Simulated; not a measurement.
Basis-set series for C2H7AlS. Total charge 0; spin multiplicity 1. The bonds changed during the relaxation, so this is another structure than the one it started from. The structure was optimised at the PBE0-D4/def2-TZVP level. It is one conformer, not always the lowest.

```xyz
11

C    -1.6291   -0.3831   -0.0920
S    -0.4673    0.4389    1.0098
C     0.7349    1.1271   -0.2104
Al    1.6282   -0.5492    0.2863
H    -2.2625   -1.0253    0.5197
H    -1.0975   -0.9926   -0.8230
H    -2.2427    0.3650   -0.5948
H     1.1006    2.0697    0.1944
H     0.2247    1.2988   -1.1562
H     2.7436   -0.4956    1.4107
H     1.2672   -1.8539   -0.5446
```

```tsv
functional	basis	functions	energy (Eh)	HOMO (eV)	LUMO (eV)
PBE0-D4	def2-SVP	99	-720.42249	-6.81	0.03
PBE0-D4	def2-QZVPP	464	-720.76175	-6.79	-0.30
ωB97M-V	def2-SVP	99	-720.67120	-8.93	1.70
ωB97M-V	def2-QZVPP	464	-721.01471	-8.94	0.89
```

Problem. Give the rows for def2-TZVPP. (Best estimate.)

Solution. Computed: 
| functional | basis | functions | energy (Eh) | HOMO (eV) | LUMO (eV) |
| --- | --- | --- | --- | --- | --- |
| PBE0-D4 | def2-TZVPP | 244 | -720.73739 | -6.78 | -0.16 |
| ωB97M-V | def2-TZVPP | 244 | -720.99119 | -8.94 | 1.35 |

Positive LUMOs are unbound and depend on the basis.

Wall times of runs on this molecule (11 atoms): PBE0-D4/def2-SVP single point, 0.65 s; wB97M-V/def2-SVP single point, 2.3 s; B97M-V/def2-TZVPP single point, 5 s; wB97M-V/def2-TZVPP single point, 7 s; wB97M-V/def2-QZVPP single point, 12 s; PBE0-D4/def2-TZVP vibrational analysis, 2.1 min. They ran on 4 threads (processor not recorded). The program was a development build.
